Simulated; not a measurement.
Compare A (`C=C(Br)CO`) with its isomer B (`C/C(O)=C/Br`).

Gas-phase electronic energies from the program, PBE0-D4/def2-TZVP geometries. CCSD(T)/CBS is the MP2 limit (def2-TZVPP, def2-QZVPP) plus CCSD(T) − MP2 in def2-TZVPP, frozen cores. Functionals use def2-TZVPP. For Br outer-core shells are correlated without core-valence functions, which leaves a few kJ/mol of doubt a bond. Scalar relativity is left out up to krypton. Each species was taken in one conformer, which may not be the lowest.

Task: Which isomer does CCSD(T)/CBS put lower? Give the gap. (Estimate.)

Result: the program gave: B, by 9.9 kcal/mol.

Task: Give E(B) − E(A) in kcal/mol with CCSD/def2-TZVPP, LDA (SPW92), HF/def2-TZVPP, B2PLYP, MP2/def2-TZVPP, BLYP-D4, CCSD(T)/def2-SVP. (Estimate.)

Result: The calculation gave: CCSD/def2-TZVPP -9.6, LDA (SPW92) -14.3, HF/def2-TZVPP -9.9, B2PLYP -10.9, MP2/def2-TZVPP -10.3, BLYP-D4 -10.7, CCSD(T)/def2-SVP -10.8. None reverses the order clearly.

Task: Does the order hold for the free energy at 298.15 K (harmonic terms from PBE0-D4)? (An estimate is asked.)

Result: The calculation gave: Yes: G(B) − G(A) = -9.7 kcal/mol, for one conformer each.

Largest T1 diagnostic: 0.011.

At CCSD(T), def2-SVP lies −1.0 kcal/mol from the extrapolated value and def2-TZVPP +0.0 kcal/mol. Leaving LDA and LC-ωPBE aside and taking each functional with its dispersion term where it has one, the values, not all of them listed here, spread over 1.7 kcal/mol, from r2SCAN-D4 to BHLYP-D4. LDA lies −1.8 kcal/mol from PBE without D4.

Wall times of runs on species here (10 atoms): BLYP-D4/def2-TZVPP single point (2 runs), 2 to 2.2 s each; BHLYP-D4/def2-TZVPP single point (2 runs), 3.4 s each; MP2/def2-QZVPP single point (2 runs), 28 to 29 s each; CCSD(T)/def2-TZVPP single point (2 runs), 3.9 to 4.5 min each. They ran on 4 threads of Arm Neoverse V1 or Arm Neoverse V2. The hosts were shared, and the program was a development build.
